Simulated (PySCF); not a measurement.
At²⁺: excitation energy

At²⁺ [Xe] 4f14 5d10 6s2 6p3 (4S) → At²⁺ [Xe] 4f14 5d10 6s2 6p2 7s1 (4P), as a difference of total energies. Calculation: PySCF 2.14, in aug-cc-pVTZ-PP with one added diffuse shell each of d, f type with ECP60MDF (6s5p5d3f, 67 functions); scalar relativity through the core potential. Correlated levels: valence: 5s2 5p6 5d10 frozen. The calculations carry no spin-orbit coupling.

```
           method  excitation energy (eV)
              UHF                  13.545
    MP2 (valence)                  13.527
SCS-MP2 (valence)                  13.541
   CCSD (valence)                  13.546
CCSD(T) (valence)                  13.526
```

Spin-orbit coupling is strong in these open shells (close to jj coupling). The scalar numbers leave it out and a first-order estimate fails, so it can dominate the gap to the real levels.

The promoted electron is Rydberg-like, and one or two diffuse shells describe it only roughly, which tends to raise the upper state.

The coupled-cluster amplitudes are large for the upper state (T1 above 0.03 or a double amplitude above 0.15), so a single reference is strained.
